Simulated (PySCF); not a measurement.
Species: C6H4F2.
InChI=1S/C6H4F2/c7-5-2-1-3-6(8)4-5/h1-4H

Computed geometry: GFN2-xTB, gas phase.

Masses are those of the commonest isotopes; rigid-rotor values at the optimised geometry. 

Question: Give the principal moments of inertia and the rotational constants in GHz.

Answer: Ia = 133.92, Ib = 286.61, Ic = 420.53 u·Å²; 505379 MHz·u·Å²/I gives 3774, 1763 and 1202 MHz, that is A = 3.7739, B = 1.7633, C = 1.2018 GHz.

Question: What kind of rotor is it?

Answer: An asymmetric top. Ray's parameter κ = (2B − A − C)/(A − C) = -0.563; −1 is the prolate and +1 the oblate limit.

Question: Is it planar, by Δ = Ic − Ia − Ib?

Answer: Planar: Δ = Ic − Ia − Ib = 0.00 u·Å². For a rigid frame Δ = −2 Σ m c², so it vanishes when all atoms lie in the ab plane; here none is more than 0.01 Å from it.

Question: Estimate the classical rotational partition function at 25 K, 298.15 K and 500 K.

Answer: Point group C2v, symmetry number σ = 2; q = (√π/σ)·√((kT/h)³/(ABC)), k/h = 20836.6 MHz/K: 3730 at 25 K, 153000 at 298.15 K, 333000 at 500 K.

GFN2-xTB frequencies: not computed here. These are rigid-rotor constants of the computed structure; measured ground-state constants (B0) also hold zero-point vibration.

Time and hardware: the B3LYP/pcJ-1 indirect spin-spin coupling run behind this (12 atoms in its input) took 50 s on one thread (processor not recorded).
